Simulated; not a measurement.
Two members of one family (Series [Ni(II)(H2O)5X]), computed with an electronic-structure code in the gas phase. The two geometries come from different levels. HOMO and LUMO are taken over both spins. Names give formal oxidation states. The structures are stationary points that may keep the symmetry of their start. Remarks come from the PBE and PBE0 runs and from stability tests at other levels; not every state was tested.

First: [Ni(NH3)(H2O)5]2+ (triplet, charge 2, r2SCAN-D4/def2-SVP geometry).

```xyz
20

Ni   -0.004   -0.004   -0.005
N     1.787    0.662    0.775
H     2.593    0.562    0.146
H     2.062    0.172    1.633
H     1.786    1.658    1.020
O    -1.816   -0.652   -0.792
H    -2.307   -1.453   -0.548
H    -2.326   -0.199   -1.482
O    -0.213    1.578   -1.320
H     0.261    1.664   -2.163
H    -0.528    2.465   -1.090
O    -0.081   -1.694    1.187
H     0.377   -2.534    1.024
H    -0.410   -1.733    2.098
O    -1.139    1.015    1.392
H    -0.915    1.552    2.169
H    -2.108    0.978    1.356
O     0.876   -1.105   -1.520
H     0.315   -1.587   -2.149
H     1.791   -1.345   -1.732
```

```tsv
level	HOMO (eV)	LUMO (eV)	gap (eV)
PBE-D4/def2-SVP	-13.70	-11.71	1.98
PBE-D4/def2-TZVP	-14.21	-12.22	1.99
r2SCAN-D4/def2-TZVP	-14.87	-11.25	3.62
PBE0-D4/def2-SVP	-16.49	-9.21	7.29
PBE0-D4/def2-TZVP	-16.73	-9.59	7.14
```

Metal–donor distances: 1 × N 2.07 Å, 5 × O 2.07 to 2.08 Å. Remarks: restricted SCF unstable at other levels (singlet), restricted SCF unstable (singlet).

Second: [Ni(dmso-O)(H2O)5]2+ (triplet, charge 2, PBE-D4/def2-SVP geometry).

```csv
atom,x (Å),y (Å),z (Å)
Ni1,1.140,-0.342,-0.352
O2,-0.413,0.778,0.253
S3,-1.915,0.293,0.057
C4,-2.833,1.842,-0.112
C5,-2.449,-0.239,1.704
H6,-3.914,1.599,-0.135
H7,-2.588,2.507,0.739
H8,-2.534,2.296,-1.075
H9,-2.269,0.574,2.435
H10,-1.855,-1.142,1.940
H11,-3.525,-0.499,1.657
O12,2.930,-1.225,-0.977
H13,2.866,-1.807,-1.761
H14,3.670,-1.574,-0.442
O15,0.503,-1.945,0.832
H16,0.884,-1.826,1.727
H17,0.657,-2.886,0.607
O18,1.673,1.235,-1.594
H19,2.609,1.394,-1.830
H20,1.277,2.112,-1.416
O21,1.867,0.365,1.475
H22,1.168,0.999,1.751
H23,2.725,0.792,1.679
O24,0.386,-1.152,-2.114
H25,0.386,-0.493,-2.839
H26,-0.447,-1.656,-2.209
```

What does the change do? Estimate second minus first.


```json
{"level": "PBE-D4/def2-SVP", "Δ HOMO (eV)": "0.88", "Δ LUMO (eV)": "0.79", "Δ gap (eV)": "-0.09"}
{"level": "PBE-D4/def2-TZVP", "Δ HOMO (eV)": "0.98", "Δ LUMO (eV)": "0.82", "Δ gap (eV)": "-0.16"}
{"level": "r2SCAN-D4/def2-TZVP", "Δ HOMO (eV)": "1.25", "Δ LUMO (eV)": "0.67", "Δ gap (eV)": "-0.58"}
{"level": "PBE0-D4/def2-SVP", "Δ HOMO (eV)": "1.79", "Δ LUMO (eV)": "0.60", "Δ gap (eV)": "-1.19"}
{"level": "PBE0-D4/def2-TZVP", "Δ HOMO (eV)": "1.93", "Δ LUMO (eV)": "0.60", "Δ gap (eV)": "-1.33"}
```

Metal–donor distances: 6 × O 2.01 to 2.09 Å. Remarks: restricted SCF unstable in HF (singlet).

Cost: 15 timed runs behind this (inputs of 20 to 26 atoms) needed 2.3 to 89 s of wall time each (median 6 s), on 2 to 4 threads of AMD EPYC 7R13 or Arm Neoverse V1, plus one NVIDIA H100 GPU for 9 of the runs. For example: PBE-D4/def2-TZVP single point (3 runs, 20 to 26 atoms), 3.8 to 18 s each on 2 to 4 threads, plus one NVIDIA H100 GPU for 2 of the runs; PBE0-D4/def2-TZVP single point (3 runs, 20 to 26 atoms), 5.5 to 89 s each on 2 to 4 threads, plus one NVIDIA H100 GPU for 2 of the runs; PBE0-D4/def2-SVP single point (2 runs, 20 to 26 atoms), 2.3 to 25 s each on 2 to 4 threads, plus one NVIDIA H100 GPU for one of the runs; PBE-D4/def2-SVP relaxation (26 atoms), 83 s on 4 threads. Each time covers all that its run computed. The hosts and some GPUs were shared, and the program was a development build.
